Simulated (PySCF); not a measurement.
This PySCF input asks for the NMR shieldings of `FBC1=CCC[C@H]1Br`, C$_{5}$H$_{7}$BBrF; the geometry comes from GFN2-xTB.

```python
import basis_set_exchange as bse
import numpy as np
from pyscf import gto, dft
from pyscf.prop import nmr

atoms = """
F     2.729730   -1.846184   -0.111436
B     2.326222   -0.592608   -0.184501
C     0.812557   -0.299660   -0.082407
C    -0.161446   -1.178771    0.203350
C    -1.512524   -0.552575    0.293232
C    -1.294761    0.832907   -0.329139
C     0.208440    1.071747   -0.201121
Br    0.626241    2.082575    1.461156
H     3.155270    0.225057   -0.333639
H    -0.006309   -2.229546    0.378835
H    -1.807535   -0.476723    1.344426
H    -2.276686   -1.133747   -0.222985
H    -1.887644    1.612019    0.146080
H    -1.549384    0.807258   -1.391056
H     0.633415    1.686239   -0.992706
"""
names = dict.fromkeys(["F", "B", "C", "Br", "H"], "pcSseg-1")
basis = {el: gto.basis.parse(bse.get_basis(n, elements=[el], fmt="nwchem")) for el, n in names.items()}
mol = gto.M(atom=atoms, basis=basis, charge=0, verbose=0)
mf = dft.RKS(mol, xc="PBE0")
mf.grids.level = 2
mf.grids.alignment = dft.numint.BLKSIZE   # the property module wants whole blocks of grid points
mf.conv_tol = 1e-9
mf.kernel()

calc = nmr.RKS(mf)   # GIAO
C = mf.mo_coeff
Co = C[:, mf.mo_occ > 0]
resp = mf.gen_response(singlet=True, hermi=2)
def vind(x):   # induced exchange potential for any number of trial vectors
    d = np.einsum("pi,xij,qj->xpq", C, 2 * x.reshape(-1, C.shape[1], Co.shape[1]), Co, optimize=True)
    return np.einsum("xpq,pi,qj->xij", resp(d - d.transpose(0, 2, 1)), C, Co, optimize=True).ravel()
mo1, _ = nmr.rhf.solve_mo1(calc, with_cphf=vind)
sigma = calc.kernel(mo1)
for i, s in enumerate(sigma):   # ppm
    w = np.linalg.eigvalsh((s + s.T) / 2)
    print("%2d %-2s iso %8.1f  s11 %8.1f  s22 %8.1f  s33 %8.1f" % (i, mol.atom_pure_symbol(i), w.mean(), *w))
```

Q: What does it print?

A: 
```
 0 F  iso    203.1  s11     12.6  s22     96.6  s33    500.2
 1 B  iso     55.3  s11     12.7  s22     64.3  s33     88.7
 2 C  iso     32.6  s11    -73.8  s22     28.5  s33    143.1
 3 C  iso     20.4  s11    -92.7  s22     10.9  s33    143.0
 4 C  iso    149.7  s11    128.9  s22    148.2  s33    171.8
 5 C  iso    146.4  s11    121.5  s22    148.2  s33    169.4
 6 C  iso    115.7  s11     86.3  s22    124.6  s33    136.1
 7 Br iso   2039.1  s11   1339.6  s22   1795.8  s33   2981.9
 8 H  iso     26.3  s11     23.7  s22     25.9  s33     29.3
 9 H  iso     24.3  s11     22.9  s22     23.5  s33     26.7
10 H  iso     28.6  s11     24.6  s22     27.1  s33     34.1
11 H  iso     29.1  s11     24.3  s22     26.9  s33     36.1
12 H  iso     29.3  s11     24.4  s22     29.3  s33     34.1
13 H  iso     29.4  s11     23.8  s22     27.6  s33     36.7
14 H  iso     26.3  s11     21.0  s22     25.5  s33     32.5
```

These numbers come from an equivalent density-fitted implementation of the same equations, which agrees with the script to about 0.01 ppm for H and up to a few tenths of a ppm for heavy atoms, so last digits may differ.

Relativistic effects, spin–orbit coupling among them, are left out; they matter for Br and for the light atoms bonded to it.

Size and cost of the density-fitted run: 195 basis functions, 65 s wall time on 1 thread of an Arm Neoverse N1, shared host; peak memory 1 GiB.
